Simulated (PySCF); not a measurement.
Cartesian coordinates in Å; atom numbers follow the order of the lines, from 1:
```xyz
15

C     2.2181   -0.1139   -0.0862
C     0.7227   -0.0459   -0.0435
C    -0.0443   -1.2050   -0.0734
C    -1.4254   -1.1470   -0.0136
C    -2.0730    0.0728    0.0769
C    -1.3014    1.2189    0.1092
F    -1.9142    2.4202    0.1999
C     0.0781    1.1804    0.0516
H     2.5507   -0.9829   -0.6487
H     2.6142   -0.1961    0.9264
H     2.6352    0.7822   -0.5388
H     0.4483   -2.1637   -0.1451
H    -2.0037   -2.0585   -0.0378
H    -3.1478    0.1440    0.1209
H     0.6380    2.1023    0.0804
```

- shielding tensors at PBE0/pcSseg-1 (GIAO)
- coordinates at the GFN2-xTB level
- run in PySCF 2.14
- one averaged value for each set of equivalent atoms, non-relativistic, one conformer, in vacuum

References, each an isolated molecule treated in the same way: TMS for $^{13}$C (σref 186.93).

Question: Do the $^{13}$C shifts follow the atomic charges (in e)? Tabulate both.

Answer: 
```csv
atoms,hybridisation,δ (ppm),σ para (ppm),Hirshfeld,IAO,Mulliken,ESP-fitted
C6,sp2,173.2,-239,+0.09,+0.30,+0.33,+0.44
C2,sp2,146.3,-221,+0.02,+0.03,-0.34,+0.45
C4,sp2,135.5,-204,-0.04,-0.14,-0.07,-0.03
C3,sp2,129.3,-195,-0.06,-0.18,-0.02,-0.42
C8,sp2,121.4,-188,-0.07,-0.21,-0.08,-0.50
C5,sp2,118.0,-188,-0.07,-0.20,-0.14,-0.39
C1,sp3,24.1,-82,-0.11,-0.43,-0.13,-0.59
```

Correlation coefficients of δ with charge over these carbons: Hirshfeld +0.79, IAO +0.86, Mulliken +0.36, ESP-fitted +0.72; with the paramagnetic shielding -1.00. Among the 6 sp2 carbons alone: Hirshfeld +0.98, IAO +0.98, Mulliken +0.59, ESP-fitted +0.88. With so few points, grouped by hybridisation, these coefficients are fragile. Charge is one influence among several: hybridisation and low-lying excitations act through the paramagnetic term.

Shifts are as computed. Against solution values, carbons near 30 ppm lie about +3 ppm off and those near 130 ppm about +5 ppm. Of 1211 compounds with measured shifts, 218 miss one by over three times the rms of a fit or turn the order of signals round; such compounds aren't used in these exercises.

The PBE0/pcSseg-1 NMR shielding run behind this (15 atoms in its input) took 19 s of wall time on one thread (processor not recorded).
